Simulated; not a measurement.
Species: No II. Configuration: [Rn] 5f14 6d1 (not the ground configuration).

Calculated with a radial shooting solver on a logarithmic mesh with Libxc functionals: scalar-relativistic Kohn-Sham, r2SCAN, spin-polarised, spherical densities, finite nucleus; open shells are filled with parallel spins first (spin-orbit coupling, left out, can overturn this in heavy ions); meta-GGA in the generalised Kohn-Sham scheme; Fermi nuclear charge, rms radius 5.9 fm (estimated from 0.836 A^(1/3) + 0.57 fm).

Energy parts (eV):
total: -994459.55
kinetic: 1229030.80
electron-nucleus: -2572277.47
Hartree: 364339.78
exchange-correlation: -15552.66

Orbitals (lengths in bohr, moments of r in powers of bohr):
orbital  occ.  eigenvalue (eV)       <r^4>
1s down     1        -150101.5   1.106e-07
1s up       1        -150101.5   1.106e-07
2s up       1        -29289.10  0.00001432
2s down     1        -29289.08  0.00001432
2p up       3        -23312.96  0.00001474
2p down     3        -23312.95  0.00001474
3s down     1        -7648.728   0.0005031
3s up       1        -7648.717   0.0005031
3p down     3        -6023.321   0.0006589
3p up       3        -6023.310   0.0006589
3d down     5        -4830.528   0.0005190
3d up       5        -4830.526   0.0005190
4s up       1        -2071.054    0.009654
4s down     1        -2071.052    0.009654
4p up       3        -1541.268     0.01424
4p down     3        -1541.268     0.01424
4d up       5        -1084.345     0.01749
4d down     5        -1084.343     0.01749
4f down     7        -628.9627     0.01742
4f up       7        -628.9606     0.01742
5s down     1        -483.5396      0.1564
5s up       1        -483.5376      0.1564
5p down     3        -313.8530      0.2681
5p up       3        -313.8381      0.2681
5d down     5        -155.6941      0.5119
5d up       5        -155.6687      0.5121
6s up       1         -71.2740       3.954
6s down     1         -71.1931       3.913
6p up       3         -32.8980       11.85
6p down     3         -32.5670       11.46
5f up       7         -12.1679       4.793
5f down     7         -12.0886       4.413
6d up       1          -5.6199       296.5
6d down     0          -4.6449       288.4

The highest occupied level is 6d up at -5.620 eV. The spin density at the nucleus is -16.81 e/bohr^3 (1s 0.10, 2s -0.76, 3s 0.69, 4s 0.09, 5s 1.28, 6s -18.21). The electron density at the nucleus is 1.636e+07 e/bohr^3 (large components only). Summed over all electrons, <r^2> = 64.06 bohr^2, which gives a Langevin (diamagnetic) susceptibility term of -50.7 x 10^-6 cm^3/mol. Spin moment in Bohr magnetons: 1.

The run behind this took 0.36 s (wall time) on one thread of Arm Neoverse V2. The host was shared with other jobs, which can slow a run.
